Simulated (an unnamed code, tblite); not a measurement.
Forces on cis-[Fe(NCS)2(en)2]+ (C6H16FeN6S2⁺) at its r2SCAN-D4/def2-SVP geometry. The state is a sextet with charge 1.

The xTB rows come from tblite. Single mean-field runs in def2-TZVP are fitted with def2-universal-jkfit.

GFN2-xTB (tblite), largest force 3.29 eV/Å:

```xyz
31
positions Å, forces eV/Å
Fe   -0.327   -0.469   -0.221   -0.790   -1.132   -0.534
N    -2.232   -0.571   -0.419   -3.248   -0.158   -0.513
C    -3.418   -0.660   -0.608    2.014    0.127    0.299
S    -4.981   -0.769   -0.846    0.189    0.001    0.030
N     0.333   -2.151   -0.864    1.062   -2.965   -0.961
C     0.693   -3.240   -1.232   -0.639    1.834    0.626
S     1.178   -4.668   -1.720   -0.068    0.172    0.052
N    -0.747    1.480    0.913   -0.237    1.341    0.814
C    -1.271    1.088    2.238   -0.387    0.301   -0.194
C    -0.379    0.010    2.830    0.430   -0.303    0.252
N    -0.311   -1.120    1.887    0.018   -0.482    1.442
H     0.018    2.150    1.029   -0.174   -0.185    0.055
H    -1.476    1.971    0.391    0.160   -0.134    0.218
H    -1.353    1.942    2.931    0.096   -0.163   -0.137
H    -2.287    0.688    2.088    0.312    0.026    0.021
H     0.644    0.400    2.973   -0.289   -0.073   -0.123
H    -0.750   -0.289    3.825   -0.026    0.045   -0.221
H    -1.170   -1.676    1.931    0.124    0.220    0.065
H     0.447   -1.765    2.120   -0.137    0.216    0.100
N    -0.053    0.596   -2.133    0.154    0.727   -1.326
C     1.262    1.253   -2.234   -0.335    0.440   -0.188
C     2.297    0.381   -1.546    0.337   -0.372    0.162
N     1.882    0.145   -0.147    1.511    0.483    0.046
H    -0.122   -0.176   -2.804    0.152    0.174    0.121
H    -0.816    1.234   -2.370    0.273   -0.020   -0.007
H     1.560    1.448   -3.279   -0.038   -0.135    0.178
H     1.195    2.233   -1.731    0.018   -0.316   -0.061
H     2.349   -0.600   -2.046   -0.104    0.271    0.118
H     3.297    0.841   -1.619   -0.227   -0.025    0.048
H     2.145    0.948    0.431   -0.055   -0.144   -0.210
H     2.395   -0.655    0.230   -0.095    0.228   -0.173
```

r2SCAN-D4/def2-TZVP (unnamed code), largest force 0.66 eV/Å:

```
Fe -0.068 -0.097 -0.047
N -0.644 -0.091 -0.120
C 0.370 0.043 0.056
S 0.365 0.023 0.059
N 0.154 -0.610 -0.210
C -0.102 0.340 0.124
S -0.114 0.337 0.112
N 0.054 0.325 -0.150
C -0.326 0.050 0.276
C 0.145 0.141 0.341
N -0.031 -0.359 0.031
H -0.184 -0.174 -0.009
H 0.158 -0.135 0.140
H 0.048 -0.231 -0.194
H 0.283 0.097 0.017
H -0.265 -0.108 -0.066
H 0.081 0.075 -0.284
H 0.197 0.159 0.000
H -0.172 0.192 -0.049
N -0.267 -0.070 -0.233
C 0.184 0.331 -0.118
C 0.286 -0.105 -0.301
N 0.184 0.015 0.311
H 0.045 0.189 0.164
H 0.212 -0.135 0.076
H -0.083 -0.078 0.282
H 0.001 -0.271 -0.113
H -0.035 0.257 0.150
H -0.285 -0.107 0.035
H -0.067 -0.185 -0.160
H -0.124 0.183 -0.117
```

B97M-V/def2-TZVP (unnamed code), largest force 1.20 eV/Å:

```
Fe -0.051 -0.073 -0.035
N -1.174 -0.118 -0.185
C 0.595 0.057 0.092
S 0.606 0.041 0.095
N 0.333 -1.083 -0.381
C -0.173 0.546 0.192
S -0.188 0.557 0.188
N 0.016 0.410 -0.104
C -0.298 0.051 0.285
C 0.097 0.131 0.332
N -0.048 -0.416 0.128
H -0.369 -0.286 -0.016
H 0.324 -0.206 0.291
H 0.049 -0.397 -0.313
H 0.456 0.171 0.041
H -0.426 -0.176 -0.087
H 0.162 0.147 -0.458
H 0.395 0.274 0.040
H -0.370 0.331 -0.057
N -0.269 -0.040 -0.343
C 0.193 0.285 -0.136
C 0.278 -0.078 -0.297
N 0.288 0.024 0.310
H 0.069 0.392 0.274
H 0.407 -0.277 0.083
H -0.126 -0.096 0.482
H 0.007 -0.425 -0.197
H -0.040 0.424 0.239
H -0.466 -0.200 0.032
H -0.081 -0.359 -0.288
H -0.195 0.390 -0.204
```

Wall-clock times with 31 atoms in the input: r2SCAN-D4/def2-TZVP single point in the unnamed code, 20 s on one NVIDIA H100 GPU, with 2 threads; B97M-V/def2-TZVP single point in the unnamed code, 25 s on one NVIDIA H100 GPU, with 2 threads. They ran on 2 threads of AMD EPYC 7R13, plus one NVIDIA H100 GPU. The times give a sense of scale, and aren't a controlled comparison. The hosts and some GPUs were shared, so the times are rough. The unnamed code was a development build.
